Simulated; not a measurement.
`CCB(C)O` + `C=[C](Br)[AlH][CH3]` → `CCB(O)Br` + `C=[C](C)[AlH][CH3]`  (redistribution)

Program: an electronic-structure code. Geometries: PBE0-D4/def2-TZVP. ΔE: electronic, gas phase. CBS: MP2 limit from def2 TZ/QZ plus the TZ coupled-cluster correction, frozen cores. Functionals use def2-TZVPP. For Br outer-core shells are correlated without core-valence functions, which leaves a few kJ/mol of doubt a bond. Scalar relativity is left out up to krypton. Each species was taken in one conformer, which may not be the lowest.

```json
{"level": "PBE-D4", "ΔE (kJ/mol)": "-72.5"}
{"level": "MP2/CBS(def2)", "ΔE (kJ/mol)": "-81.2"}
```

Question: What does CCSD(T)/CBS give? (Best estimate.)

Answer: The calculation gave: -77.5 kJ/mol. The listed levels differ from it by 5.0, -3.7 kJ/mol.

Largest T1 diagnostic among the species: 0.011.

In def2-TZVPP, CCSD(T) changes the Hartree–Fock value by +8.0 kJ/mol (the triples alone add +1.2 kJ/mol) and MP2 changes it by +4.2 kJ/mol. From PBE to PBE0 (25 % exact exchange), in def2-TZVPP and without D4, ΔE moves by −5.3 kJ/mol.

CCSD(T)/CBS has its own doubt, a few kJ/mol and more with outer-core shells, so smaller differences from it don't rank the levels.

Wall-clock times of runs on species here (11 to 14 atoms): PBE-D4/def2-TZVPP single point (4 runs), 2.4 to 3.1 s each; CCSD(T)/def2-TZVPP single point (4 runs), 2.8 to 4.6 min each. They ran on 4 threads of Arm Neoverse V1 or Arm Neoverse V2. The hosts were shared, and the program was a development build.
